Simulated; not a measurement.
Input:

```yaml
crystal:
  periodic: [false, false, false]
  atoms:
    - { symbol: C, position_ang: [0.758423, -3.083166, -0.023029] }
    - { symbol: Al, position_ang: [0.943896, -1.321619, -0.699668] }
    - { symbol: C, position_ang: [-0.082374, 0.079518, 0.088318] }
    - { symbol: C, position_ang: [-0.139127, 1.308365, -0.442296] }
    - { symbol: C, position_ang: [-1.019549, 2.448747, 0.107333] }
    - { symbol: O, position_ang: [-1.468924, 2.233468, 1.467389] }
    - { symbol: H, position_ang: [-0.104444, -3.595825, -0.469739] }
    - { symbol: H, position_ang: [1.669274, -3.656985, -0.280925] }
    - { symbol: H, position_ang: [0.656916, -3.16205, 1.049953] }
    - { symbol: H, position_ang: [1.827037, -0.979533, -1.88323] }
    - { symbol: H, position_ang: [-0.771041, -0.114018, 0.944995] }
    - { symbol: H, position_ang: [0.454094, 1.57069, -1.343428] }
    - { symbol: H, position_ang: [-1.939987, 2.486298, -0.458682] }
    - { symbol: H, position_ang: [-0.515139, 3.419136, -0.003311] }
    - { symbol: H, position_ang: [-0.631231, 1.846021, 1.905177] }
basis:
  gaussian: { orbitals: STO-3G }
hamiltonian:
  xc: pbe0
md:
  timestep: 0.5
  n_steps: 204
  ensemble: nve
  temperature: 300.0
  initial_velocities: maxwell_boltzmann
  seed: 211919
  masses: [{ species: H, mass: 2.014 }]
```

Launched with:

```bash
$ dft run input.yaml --threads 1 --pin off --max-ram 2048MiB --backend cpu --events-out ev --progress --plain --runs-dir out
```

Hardware: 1 thread of Arm Neoverse V2, with other jobs on the host.

Task: Roughly how long does this run take, and how much memory?

Result: 9 min, with a peak of 0.11 GiB, for 205 ionic steps.
